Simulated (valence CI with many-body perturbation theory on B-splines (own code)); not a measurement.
## Energy levels of Cn³⁰⁺

Method: configuration interaction combined with many-body perturbation theory (CI+MBPT): four valence electrons over a frozen Dirac-Fock core [Xe] 4f14 5d10, radial functions for each j: 7 s, 7 p, 7 d, 7 f, 4 g, 2 h, with the one-electron correlation potential Σ1, the two-electron term Σ2, the three-electron term Σ3, Breit, model QED; selected CI, second order for the rest, scaled by the run's own slope (own B-spline code, finite nucleus).

No measured spectrum was set against this ion. As an estimate, large intervals hold to a few tenths of a per cent, small ones and those within an open d or f shell to about a per cent. The start configuration was taken from a lighter ion of the sequence.

Levels 91 to 135 of 193, with energies above the lowest level, (5f5/2^4) J=4. "Leading %" is the weight of the configuration and term that name the level; weights of strongly mixed levels are sums over their largest components and can fall short. In the jj column 3d3/2^4 stands for four electrons in 3d with j = 3/2. Lifetimes count E1, E2, E3, M1 and M2 decay at the calculated energies, and are blank where another channel may lead or the interval is too uncertain; long ones can be off by a factor of two.

| No. | Configuration | Term | J | E (eV) | Leading % | Lifetime | Leading jj |
| --- | --- | --- | --- | --- | --- | --- | --- |
| 91 | 5f4 | 5I | 8 | 24.959 | 44 | 84.8 μs | 5f5/2 5f7/2^3 (88 %) |
| 92 | 5f4 | 1I | 6 | 24.970 | 40 | 163 μs | 5f5/2^2 5f7/2^2 (88 %) |
| 93 | 5f3 6s | 5I° | 7 | 25.100 | 50 | 25.6 μs | 5f5/2 5f7/2^2 6s (84 %) |
| 94 | 5f4 | 3G | 4 | 25.134 | 32 | 3.82 μs | 5f5/2^2 5f7/2^2 (85 %) |
| 95 | 5f4 | 3P | 2 | 25.474 | 40 | 17.4 μs | 5f5/2^2 5f7/2^2 (79 %) |
| 96 | 5f4 | 3P | 1 | 25.733 | 52 | 4.14 μs | 5f5/2^2 5f7/2^2 (81 %) |
| 97 | 5f3 6s | 3I° | 6 | 26.009 | 39 | 16.6 μs | 5f5/2 5f7/2^2 6s (93 %) |
| 98 | 5f4 | 3G | 4 | 26.399 | 48 | 9.82 μs | 5f5/2 5f7/2^3 (78 %) |
| 99 | 5f3 6s | 3H° | 5 | 26.705 | 43 | 5.37 μs | 5f5/2 5f7/2^2 6s (95 %) |
| 100 | 5f3 6s | 5D° | 4 | 26.708 | 31 | 9.69 μs | 5f5/2 5f7/2^2 6s (65 %) |
| 101 | 5f4 | 3F | 2 | 26.775 | 38 | 25.1 μs | 5f5/2 5f7/2^3 (81 %) |
| 102 | 5f4 | 3I | 5 | 26.914 | 25 | 34.3 μs | 5f5/2 5f7/2^3 (88 %) |
| 103 | 5f4 | 3L | 9 | 27.033 | 72 | 124 μs | 5f5/2 5f7/2^3 (100 %) |
| 104 | 5f4 | 3H | 6 | 27.034 | 53 | 63.2 μs | 5f5/2 5f7/2^3 (76 %) |
| 105 | 5f4 | 3D | 1 | 27.036 | 55 | 20.3 μs | 5f5/2 5f7/2^3 (92 %) |
| 106 | 5f3 6s | 5I° | 8 | 27.065 | 51 | 5.72 μs | 5f5/2 5f7/2^2 6s (77 %) |
| 107 | 5f4 | 3F | 3 | 27.127 | 42 | 44.0 μs | 5f5/2 5f7/2^3 (94 %) |
| 108 | 5f3 6s | 5D° | 4 | 27.326 | 34 | 8.34 μs | 5f5/2 5f7/2^2 6s (67 %) |
| 109 | 5f3 6s | 3H° | 6 | 27.620 | 46 | 4.38 μs | 5f5/2 5f7/2^2 6s (95 %) |
| 110 | 5f3 6s | 3D° | 2 | 27.699 | 33 | 6.24 μs | 5f5/2 5f7/2^2 6s (92 %) |
| 111 | 5f3 6s | 3G° | 3 | 27.862 | 29 | 3.92 μs | 5f5/2 5f7/2^2 6s (95 %) |
| 112 | 5f4 | 3H | 4 | 27.898 | 29 | 5.02 μs | 5f5/2^2 5f7/2^2 (50 %) |
| 113 | 5f3 6s | 3G° | 4 | 28.335 | 35 | 1.92 μs | 5f5/2 5f7/2^2 6s (91 %) |
| 114 | 5f3 6s | 1H° | 5 | 28.440 | 30 | 2.77 μs | 5f5/2 5f7/2^2 6s (93 %) |
| 115 | 5f4 | 3I | 7 | 28.574 | 49 | 92.1 μs | 5f5/2 5f7/2^3 (97 %) |
| 116 | 5f3 6s | 3I° | 7 | 28.684 | 46 | 4.17 μs | 5f5/2 5f7/2^2 6s (95 %) |
| 117 | 5f3 6s | 3S° | 1 | 28.790 | 35 | 9.73 μs | 5f5/2 5f7/2^2 6s (97 %) |
| 118 | 5f4 | 3H | 6 | 28.891 | 59 | 44.1 μs | 5f5/2^2 5f7/2^2 (46 %) |
| 119 | 5f4 | 3F | 2 | 28.903 | 32 | 10.8 μs | 5f5/2^2 5f7/2^2 (51 %) |
| 120 | 5f3 6s | 3D° | 3 | 28.951 | 34 | 3.34 μs | 5f5/2^2 5f7/2 6s (50 %) |
| 121 | 5f4 | 3M | 10 | 29.024 | 50 | 148 μs | 5f5/2 5f7/2^3 (95 %) |
| 122 | 5f2 6s2 | 3H | 5 | 29.025 | 38 | 13.2 μs | 5f5/2 5f7/2^3 (50 %) |
| 123 | 5f4 | 1G | 4 | 29.065 | 31 | 42.3 μs | 5f5/2 5f7/2^3 (71 %) |
| 124 | 5f2 6s2 | 3P | 0 | 29.138 | 68 | 9.50 μs | 5f5/2^2 6s^2 (87 %) |
| 125 | 5f3 6s | 1H° | 5 | 29.253 | 37 | 1.98 μs | 5f5/2 5f7/2^2 6s (85 %) |
| 126 | 5f4 | 3G | 3 | 29.256 | 36 | 11.0 μs | 5f5/2 5f7/2^3 (72 %) |
| 127 | 5f3 6s | 3P° | 0 | 29.290 | 69 | 1.95 μs | 5f5/2 5f7/2^2 6s (100 %) |
| 128 | 5f4 | 3F | 4 | 29.307 | 35 | 20.2 μs | 5f5/2 5f7/2^3 (60 %) |
| 129 | 5f3 6s | 3I° | 6 | 29.562 | 37 | 9.09 μs | 5f5/2 5f7/2^2 6s (94 %) |
| 130 | 5f3 6s | 3D° | 3 | 29.662 | 43 | 2.10 μs | 5f5/2 5f7/2^2 6s (68 %) |
| 131 | 5f4 | 3H | 6 | 29.850 | 32 | 36.7 μs | 5f5/2 5f7/2^3 (86 %) |
| 132 | 5f4 | 3G | 5 | 29.905 | 43 | 28.1 μs | 5f5/2 5f7/2^3 (81 %) |
| 133 | 5f3 6s | 1D° | 2 | 30.134 | 43 | 1.54 μs | 5f5/2 5f7/2^2 6s (95 %) |
| 134 | 5f4 | 1D | 2 | 30.136 | 49 | 10.6 μs | 5f5/2 5f7/2^3 (73 %) |
| 135 | 5f3 6s | 3G° | 4 | 30.156 | 34 | 3.03 μs | 5f5/2 5f7/2^2 6s (93 %) |

Where two levels of one J and parity lie close, their mixing, g and order are uncertain.

Time and hardware: the run behind this took 4.1 min on one thread of Intel Xeon at 2.3 GHz. The host was shared with other jobs, which can slow a run.
